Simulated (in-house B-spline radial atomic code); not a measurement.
Ionisation energies with and without relativity, with size and susceptibility from the Dirac run. Dirac energy differences include first-order Breit, QED and recoil terms. NIST's values go from ground level to ground level; the uncertainty of those that are theory runs from under 0.1 % in few-electron ions to several per cent in heavy many-electron ones. Computed with an all-electron radial atomic-structure program (B-spline basis): non-relativistic Hartree-Fock and Dirac-Hartree-Fock, averages of the configuration (point nuclei without relativity, finite nuclei with it).

For ions that NIST doesn't list, the configuration is carried over from the isoelectronic series.

Some pairs differ by more than the removed electron.

```tsv
ion	configuration	configuration after	ionisation non-relativistic (eV)	ionisation Dirac Breit and QED (eV)	tabulated value (eV)	tabulated kind	radius at density 0.001 (bohr)	diamagnetic susceptibility (10⁻⁶ cm³/mol)
B	[He] 2s2 2p1	[He] 2s2	7.932	7.929	8.298019	measured	3.901	-12.55
N	[He] 2s2 2p3	[He] 2s2 2p2	12.210	12.203	14.53413	measured	3.403	-9.9121
Ce	[Xe] 4f1 5d1 6s2	[Xe] 4f1 5d2	4.007	5.082	5.5386	measured	5.506	-78.096
Er	[Xe] 4f12 6s2	[Xe] 4f12 6s1	4.706	5.028	6.1077	measured	5.216	-63.22
Yb	[Xe] 4f14 6s2	[Xe] 4f14 6s1	4.785	5.142	6.25416	measured	5.166	-60.871
Db	[Rn] 5f14 6d3 7s2	[Rn] 5f14 6d2 7s2	8.605	5.425	6.8	tabulated theory	4.954	-69.823
Sg	[Rn] 5f14 6d4 7s2	[Rn] 5f14 6d3 7s2	9.737	6.300	7.8	semi-empirical	4.852	-68.612
Bh	[Rn] 5f14 6d5 7s2	[Rn] 5f14 6d4 7s2	10.876	7.173	7.7	semi-empirical	4.751	-67.403
Lv	[Rn] 5f14 6d10 7s2 7p4	[Rn] 5f14 6d10 7s2 7p3	7.979	8.760	-	-	4.94	-77.562
```

Run times: 36 timed runs behind this took 0.02 to 3.5 s of wall time each (median 0.32 s), on one thread (processor not recorded).
